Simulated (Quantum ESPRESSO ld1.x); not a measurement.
Task: Md2+, 99 electrons, occupied as [Rn] 5f13. Calculated with ld1.x of Quantum ESPRESSO 7.5: scalar-relativistic Kohn-Sham, BLYP, spin-unpolarised, spherical densities, point nucleus. Some entries of the table are withheld. Estimate them.

orbital,occ.,eigenvalue (eV),r(max) (bohr),<r^2> (bohr^2)
1s,2,-146719,0.006740,0.0001975
2s,2,-28477.7,0.04142,0.002916
2p,6,-22711.9,0.03660,0.002774
3s,2,-7405.21,0.1182,(1)
3p,6,-5840.59,(2),0.02105
3d,10,-4690.78,0.1016,(3)
4s,2,-1993.67,0.2622,0.08492
4p,6,-1485.62,0.2855,0.1024
4d,10,-1047.51,(4),0.1106
4f,14,-607.234,(5),0.1041
5s,2,-470.196,0.5322,0.3444
5p,6,-306.930,0.5981,0.4483
5d,10,-156.241,0.6660,0.6044
6s,2,-76.9284,1.116,1.682
6p,6,-40.0750,1.373,2.807
5f,13,-20.1599,0.8044,1.444

Result: 
(1) 3s <r^2> (bohr^2): 0.01875
(2) 3p r(max) (bohr): 0.1237
(3) 3d <r^2> (bohr^2): 0.01770
(4) 4d r(max) (bohr): 0.2879
(5) 4f r(max) (bohr): 0.2458

Timing: the run behind this took 0.82 s of wall time on one thread of Intel Xeon at 2.6 GHz. The host was shared with other jobs, which can slow a run.
